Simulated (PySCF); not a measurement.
**Unknown compound**

Molecular formula: C$_{5}$H$_{8}$O$_{4}$Si. Simulated spectra:

1H NMR (400 MHz, computed): δ 7.33 (m, 1H), 4.42 (m, 1H), 4.28 (m, 1H), 3.53 (m, 1H), 3.41 (m, 1H), 0.53 (m, 3H).

13C{1H} NMR (computed): δ 188.2 (C), 169.0 (C), 81.8 (CH), 48.4 (CH2), -8.0 (CH3).

Theoretical values (PySCF 2.14): GIAO PBE0/pcSseg-1 shieldings, geometry: GFN2-xTB. Single conformer, fast rotation and ring inversion assumed for equivalent nuclei, non-relativistic, in vacuum.

δ = σ(ref) − σ, references computed at the same level: 1H (σref 31.72) and 13C (σref 186.93) against TMS.

Question: Which candidate is it?
A. C[SiH2]C(=O)O[C@H]1CC(=O)O1
B. O=CO[Si@@H]1COCCC1=O
C. CO/C=C(\OC=O)C(=O)[SiH3]
D. C=C[C@@H]1OC(=O)O[C@H]1O[SiH3]
E. C=CCOC(=O)C(=O)O[SiH3]

Answer: A. 

1. Rings plus π bonds: 3 (1 ring in the answer).
2. 5 carbon signals for 5 carbons: no two carbons are equivalent.
3. Carbon types of the structure: 2 × C, 1 × CH, 1 × CH2, 1 × CH3, leaving 2 H on heteroatoms.
4. δC 188.2: carbonyl carbon.
5. δC 169.0: ester carbonyl carbon; it is a carbonyl in resonance with an O or N lone pair, the region of acids, esters and amides.
6. δC 81.8: sp3 carbon bearing two oxygens; 2 electronegative neighbours deshield it.
7. δC 48.4: sp3 CH2 α to a carbonyl; the adjacent C=O deshields it moderately.
8. δH 7.33: hydrogen on an sp3 carbon bearing two oxygens; its carbon carries O, hence the downfield position.

The others: O=CO[Si@@H]1COCCC1=O would give 8 signals for carbon-bound and other non-exchanging H, not 6; C=C[C@@H]1OC(=O)O[C@H]1O[SiH3] has carbons computed at 158.8, 140.6, 123.8, 101.4, 88.9, with a different DEPT pattern; C=CCOC(=O)C(=O)O[SiH3] would give 5 signals for carbon-bound and other non-exchanging H, not 6; CO/C=C(\OC=O)C(=O)[SiH3] would give 4 signals for carbon-bound and other non-exchanging H, not 6.

Shifts are as computed. Against solution values, carbons near 30 ppm lie about +3 ppm off and those near 130 ppm about +5 ppm. Of 1309 compounds with measured shifts, 239 miss one by over three times the rms of a fit or turn the order of signals round; such compounds aren't used in these exercises. No couplings were computed; multiplicities are counted from neighbouring protons, with m where these are inequivalent, close in shift, in a saturated or five-membered ring or joined by F or P, and br s for small geminal =CH2 splittings.

Timing: 5 timed runs behind this (PBE0/pcSseg-1 NMR shielding; inputs of 18 atoms) took 42 s to 2 min of wall time each (median 98 s), on one thread of various AMD EPYC and Arm Neoverse processors (where recorded). Some hosts were shared, so the times are rough.
